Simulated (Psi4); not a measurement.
Input for Psi4:
```
memory 2 GB

molecule mol {
-1 1
  B     0.000000    0.000000    0.000000
  H    -0.789356   -0.823300   -0.457034
  H     0.162270   -0.210279    1.199682
  H    -0.990733    2.490307   -0.352386
  H     1.077419   -0.098380   -0.582472
}

set basis def2-svp
set reference rhf
set stability_analysis check
set scf_type pk

energy('scf')
print_variables()
```

**Question.** What does this run give for the number of basis functions, total energy, nuclear repulsion energy?

**Answer.** 
```json
{
 "number_of_basis_functions": "34",
 "total_energy": "-53.691554 Ry",
 "nuclear_repulsion_energy": "8.7080 Eh"
}
```

This is borohydride with one B–H bond stretched to 2.2 times its starting length, not a relaxed structure. The highest occupied orbital lies below zero, at -0.065 Eh.
